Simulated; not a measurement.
Reactions of `NB(F)[SiH3]`.

Program: an electronic-structure code. Geometries: PBE0-D4/def2-TZVP. ΔE: electronic, gas phase. CCSD(T)/CBS is the MP2 limit (def2-TZVPP, def2-QZVPP) plus CCSD(T) − MP2 in def2-TZVPP, frozen cores. This one scheme is used for every species. DFT in def2-TZVPP. Elements past krypton have def2 core potentials. For Ge, Mg, Sn outer-core shells are correlated without core-valence functions, which leaves a few kJ/mol of doubt a bond. Scalar relativity is left out up to krypton. One conformer a species, not always the lowest. Close contacts that the SMILES don't draw, and that count in the energies: H···Al 1.99 Å in `B[NH][AlH][Cl]`.

```
                                                                              reaction  CCSD/CBS(def2) (kJ/mol)  HF/CBS(def2) (kJ/mol)  ωB97X-V (kJ/mol)  CCSD(T)/CBS(def2) (kJ/mol)
         `NB(F)[SiH3]` + `C=[C](F)[SnH2][CH3]` → `[CH3][SnH2][B](N)F` + `C=C(F)[SiH3]`                      -24                    -26               -21                         -23
                            `NB(F)[SiH3]` + `[OH][Mg][F]` → `[F][Mg][O][SiH3]` + `NBF`                     -148                   -173              -138                        -144
                    `NB(F)[SiH3]` + `B[NH][AlH][Cl]` → `NB(F)[SiH2]Cl` + `B[NH][AlH2]`                       64                     51                62                          66
`NB(F)[SiH3]` + `C[N]([SiH2]Cl)[GeH2][Cl]` → `C[SiH2]B(N)F` + `Cl[SiH2][NH][GeH2][Cl]`                      -77                    -80               -73                         -75
                 `NB(F)[SiH3]` + `BS[SiH2][SiH2]C` → `BS[SiH2][SiH2][SiH3]` + `CB(N)F`                      -40                    -36               -39                         -41
                                              `NB(F)[SiH3]` + CH₃OH → `COB(N)F` + SiH₄                     -144                   -166              -141                        -141
                     `NB(F)[SiH3]` + `CC(=N)C[SiH3]` → `NB([SiH3])C[SiH3]` + `CC(=N)F`                      128                    133               119                         127
```

Largest T1 diagnostic: 0.015, for `BS[SiH2][SiH2][SiH3]`.

Wall times of runs on species here (4 to 15 atoms): PBE0-D4/def2-TZVPP single point (22 runs), 0.45 to 8.5 s each on 2 to 4 threads, plus one NVIDIA H100 GPU for 2 of the runs; MP2/def2-QZVPP single point (17 runs), 5.5 to 60 s each on 2 to 4 threads, plus one NVIDIA H100 GPU for 2 of the runs; CCSD(T)/def2-QZVPP single point (5 runs), 12 s to 2.8 min each on 2 threads, plus one NVIDIA H100 GPU for one of the runs; PBE0-D4/def2-TZVP vibrational analysis (13 runs), 8 s to 5.1 min each on 2 to 4 threads. They ran on various AMD EPYC, Arm Neoverse and Intel Xeon processors (where recorded). Some hosts and some GPUs were shared with other jobs. The program was a development build.
